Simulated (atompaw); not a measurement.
Ce (Z = 58): PAW (atompaw) pseudisation with PBE, scalar-relativistic reference atom.

Ce, PAW, made with atompaw 4.2.0.5 (PBE, scalar-relativistic). Core [Kr] 4d10 5s2, reference 4f1 5p6 5d1 6s1.75 6p0.25. Waves: 6s (bound): rc 2.78 bohr; 6s channel at 3.15 Ry: rc 2.78 bohr; 5p (bound): rc 1.90 bohr; 6p (bound): rc 2.78 bohr; 5d (bound): rc 2.78 bohr; 5d channel at 4.25 Ry: rc 2.78 bohr; 4f (bound): rc 1.02 bohr; 4f channel at 0.2 Ry: rc 1.02 bohr. Local part: troulliermartins scheme with l = 4 at 0.5 Ry, radius 2.14 bohr. Core correction: smooth core density matched at 1.94 bohr. Augmentation charge: besselshape compensation charge, radius 2.00 bohr; PAW radius 2.78 bohr; waves and projectors: custom polynom2 7 10 vanderbiltortho.

All-electron outer shells of the reference configuration (PBE, scalar-relativistic, ld1.x):

```csv
shell,level (eV),outermost node (bohr),outermost maximum (bohr)
4d,-110.78,0.31,0.66
5s,-40.88,0.75,1.37
5p,-23.51,0.81,1.55
4f,-5.67,–,0.71
6s,-3.91,1.82,3.72
5d,-3.29,0.92,2.15
6p,-1.49,2.15,4.84
```

Results:

| Item | Value |
| --- | --- |
| Ghost test | ghost state, extra bound levels that the all-electron valence spectrum of the same l lacks: s at -81.6 eV (other channels not judged); a true bound ghost makes a file unfit for plane-wave use (spherical-Bessel basis up to 400 Ry, 20 bohr box) |
| Lowest eigenvalue of the overlap operator | 0.32 (s channel) |
| Overlap eigenvalues printed by atompaw (projector basis) | 0.0127, 0.369, 1.09, 9.71, 194, 3.77e+03, 1.22e+04, 3.01e+04 |
| Share of each valence orbital outside the PAW sphere | 6s 88 %, 5p 6 %, 6p 96 %, 5d 46 %, 4f 2 % |

Generation and tests took about 15 s on one core of a shared server CPU.
